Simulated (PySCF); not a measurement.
CH$_{6}$FNSi, singlet, at a GFN2-xTB geometry; M062X/6-31G, C-PCM(acetonitrile) (PySCF).

PySCF was given this input:
```python
from pyscf import gto, scf, dft, solvent

mol = gto.Mole()
mol.atom = '''
    Si    0.60350810   -0.48340982    0.38942581
    F     1.66975200    0.26330424   -0.57410972
    N    -0.91184733    0.29586112    0.47319382
    C    -1.87558842    0.38675835   -0.59922148
    H     0.43483522   -1.77760667   -0.24788201
    H     1.18705099   -0.41651110    1.71514311
    H    -1.07063913    0.99447121    1.18176898
    H    -2.89156213    0.33823689   -0.20081712
    H    -1.77029478    1.31594703   -1.16960752
    H    -1.72980964   -0.44811581   -1.28060731
'''
mol.basis = '6-31g'
mol.verbose = 4
mol.build()

mf = dft.RKS(mol)
mf.xc = 'm062x'
mf = mf.PCM()
mf.with_solvent.method = 'C-PCM'
mf.with_solvent.eps = 35.688
mf.kernel()
```

**Question.** Write the output that PySCF gives for this input, abridged.

**Answer.** 
```
PySCF version 2.14.0

[INPUT] verbose = 4
[INPUT] num. atoms = 10
[INPUT] num. electrons = 42
[INPUT] charge = 0
[INPUT] spin (= nelec alpha-beta = 2S) = 0
[INPUT] symmetry False subgroup None
[INPUT] Mole.unit = angstrom
[INPUT] Symbol           X                Y                Z      unit          X                Y                Z       unit  Magmom
[INPUT]  1 Si     0.603508100000  -0.483409820000   0.389425810000 AA    1.140465022957  -0.913512165725   0.735908126737 Bohr   0.0
[INPUT]  2 F      1.669752000000   0.263304240000  -0.574109720000 AA    3.155373975945   0.497572901037  -1.084910136251 Bohr   0.0
[INPUT]  3 N     -0.911847330000   0.295861120000   0.473193820000 AA   -1.723141721116   0.559096487707   0.894206723637 Bohr   0.0
[INPUT]  4 C     -1.875588420000   0.386758350000  -0.599221480000 AA   -3.544348436206   0.730867357889  -1.132364485157 Bohr   0.0
[INPUT]  5 H      0.434835220000  -1.777606670000  -0.247882010000 AA    0.821719475115  -3.359189763500  -0.468429110107 Bohr   0.0
[INPUT]  6 H      1.187050990000  -0.416511100000   1.715143110000 AA    2.243201266994  -0.787091906841   3.241150742335 Bohr   0.0
[INPUT]  7 H     -1.070639130000   0.994471210000   1.181768980000 AA   -2.023214733943   1.879278225665   2.233219714707 Bohr   0.0
[INPUT]  8 H     -2.891562130000   0.338236890000  -0.200817120000 AA   -5.464260497864   0.639175087325  -0.379489357924 Bohr   0.0
[INPUT]  9 H     -1.770294780000   1.315947030000  -1.169607520000 AA   -3.345372293947   2.486779481135  -2.210237886032 Bohr   0.0
[INPUT] 10 H     -1.729809640000  -0.448115810000  -1.280607310000 AA   -3.268866467232  -0.846816152988  -2.419997089016 Bohr   0.0

nuclear repulsion = 178.874742404306
number of shells = 34
number of NR pGTOs = 136
number of NR cGTOs = 52
basis = 6-31g
ecp = {}

******** <class 'pyscf.solvent._attach_solvent.PCMRKS'> ********
method = PCMRKS
initial guess = minao
damping factor = 0
level_shift factor = 0
DIIS = <class 'pyscf.scf.diis.CDIIS'>
diis_start_cycle = 1
diis_space = 8
diis_damp = 0
SCF conv_tol = 1e-09
SCF conv_tol_grad = None
SCF max_cycles = 50
direct_scf = True
direct_scf_tol = 1e-13
XC library pyscf.dft.libxc version 7.1.2
    S. Lehtola, C. Steigemann, M. J. T. Oliveira, and M. A. L. Marques,  SoftwareX 7, 1–5 (2018)
XC functionals = m062x
    Y. Zhao and D. G. Truhlar,  Theor. Chem. Acc. 120, 215 (2008)
    Y. Zhao and D. G. Truhlar,  Theor. Chem. Acc. 120, 215 (2008)
radial grids:
    Treutler-Ahlrichs [JCP 102, 346 (1995); DOI:10.1063/1.469408] (M4) radial grids

becke partition: Becke, JCP 88, 2547 (1988); DOI:10.1063/1.454033
pruning grids: <function nwchem_prune>
grids dens level: 3
symmetrized grids: False
atomic radii adjust function: <function treutler_atomic_radii_adjust>
small_rho_cutoff = 0
******** <class 'pyscf.solvent.pcm.PCM'> (In testing) ********

WARN: PCM is an experimental feature. It is still in testing.
Features and APIs may be changed in the future.

lebedev_order = 29 (302 grids per sphere)
eps = 35.688
frozen = False
Set gradient conv threshold to 3.16228e-05
Initial guess from minao.
tot grids = 120312
PCM E_diel = -0.000369016632003916
Solvent Energy = -0.000369016632003916
init E= -485.981457013919
  HOMO = -0.276868119854372  LUMO = 0.0344432088035223  gap/eV = 8.47121
PCM E_diel = -0.0113129263120553
Solvent Energy = -0.0113129263120553
cycle= 1 E= -485.596032016375  delta_E= 0.385  |g|= 0.527  |ddm|= 2.67
  HOMO = -0.271817437087202  LUMO = 0.0831998874423256  gap/eV = 9.66051
PCM E_diel = -0.00655182363915817
Solvent Energy = -0.00655182363915817
cycle= 2 E= -485.597701798358  delta_E= -0.00167  |g|= 0.573  |ddm|= 0.911
  HOMO = -0.307074430803062  LUMO = 0.0755961128208829  gap/eV = 10.41300
PCM E_diel = -0.00888257718707933
Solvent Energy = -0.00888257718707933
cycle= 3 E= -485.650746315313  delta_E= -0.053  |g|= 0.0188  |ddm|= 0.426
  HOMO = -0.304982006621191  LUMO = 0.0804348814341627  gap/eV = 10.48773
PCM E_diel = -0.00874633463406735
Solvent Energy = -0.00874633463406735
cycle= 4 E= -485.65084864705  delta_E= -0.000102  |g|= 0.009  |ddm|= 0.0374
  HOMO = -0.303448824753777  LUMO = 0.0801913632894353  gap/eV = 10.43938
PCM E_diel = -0.00877673346886277
Solvent Energy = -0.00877673346886277
cycle= 5 E= -485.650866469162  delta_E= -1.78e-05  |g|= 0.00373  |ddm|= 0.0114
  HOMO = -0.304248494351727  LUMO = 0.0799018216935936  gap/eV = 10.45326
PCM E_diel = -0.00877354494837125
Solvent Energy = -0.00877354494837125
cycle= 6 E= -485.650869627532  delta_E= -3.16e-06  |g|= 0.000728  |ddm|= 0.00372
  HOMO = -0.304167273937227  LUMO = 0.079930143707867  gap/eV = 10.45182
PCM E_diel = -0.00877441644822648
Solvent Energy = -0.00877441644822648
cycle= 7 E= -485.650869758102  delta_E= -1.31e-07  |g|= 0.000256  |ddm|= 0.00102
  HOMO = -0.304157013152423  LUMO = 0.079943192659359  gap/eV = 10.45190
PCM E_diel = -0.00877370884365273
Solvent Energy = -0.00877370884365273
cycle= 8 E= -485.650869777127  delta_E= -1.9e-08  |g|= 2.72e-05  |ddm|= 0.00032
  HOMO = -0.304157105958277  LUMO = 0.0799428527025934  gap/eV = 10.45189
PCM E_diel = -0.00877363616403765
Solvent Energy = -0.00877363616403765
cycle= 9 E= -485.650869777683  delta_E= -5.56e-10  |g|= 3.84e-06  |ddm|= 0.000108
  HOMO = -0.304156689903016  LUMO = 0.0799428161049018  gap/eV = 10.45188
PCM E_diel = -0.00877361183550692
Solvent Energy = -0.00877361183550692
Extra cycle  E= -485.650869777694  delta_E= -1.03e-11  |g|= 2.09e-06  |ddm|= 1.3e-05
converged SCF energy = -485.650869777694
```
